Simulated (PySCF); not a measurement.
Substituent chemical shifts

Parent skeleton `[CH3:1][CH2:2][B:3]([F:4])[F:5]`; one hydrogen on atom 1 is replaced by X. Hydrogens on one atom are averaged.

Averaged over atoms made equivalent by symmetry, fast rotation or ring inversion, in vacuum, relativity neglected, a single conformation. Shieldings: GIAO PBE0/pcSseg-1; geometry from PBE0-D3(BJ)/def2-SVP; PySCF.

Scale: $^{13}$C (σref 184.41) and $^{1}$H (σref 31.27) against TMS; $^{11}$B (σref 100.73) vs BF3·OEt2; $^{19}$F (σref 177.25) against CFCl3 (reference shieldings calculated alike).

Parent (X = H): C1 8.1, C2 6.6, B3 30.3, F4/F5 -64.9, H(C1) 0.98, H(C2) 0.91 ppm. Effects are Δδ = δ(X) − δ(H), positive for deshielding.

**Question.** Order these by the shift of C2, most shielded first.
A. X = NHCOCH3
B. X = cPr
C. X = BH2
D. X = CH=NMe
E. X = OSiMe3

**Answer.** D (+3.6 ppm), C (+5.6 ppm), B (+7.4 ppm), A (+10.1 ppm), E (+12.9 ppm).

**Question.** Order these by the shift of C1, most shielded first.
A. X = isopropenyl
B. X = OSiMe3
C. X = CH=NH
D. X = CH=NMe
E. X = cPr
F. X = NHCOCH3

**Answer.** D (+15.8 ppm), E (+22.6 ppm), A (+24.4 ppm), F (+26.2 ppm), C (+31.3 ppm), B (+50.5 ppm).

**Question.** Order these by the shift of H(C2), most shielded first.
A. X = Cl
B. X = NHCOCH3
C. X = BH2

**Answer.** B (+0.16 ppm), C (+0.38 ppm), A (+0.55 ppm).

Unscaled 19F shifts against computed CFCl3 carry errors that often reach 10 to 50 ppm.

Time and hardware: 10 timed runs behind this (PBE0/pcSseg-1 NMR shielding; inputs of 10 to 23 atoms) took 5.7 to 55 s of wall time each (median 31 s), on one thread of various Arm Neoverse and Intel Xeon processors. The hosts were shared, so the times are rough.
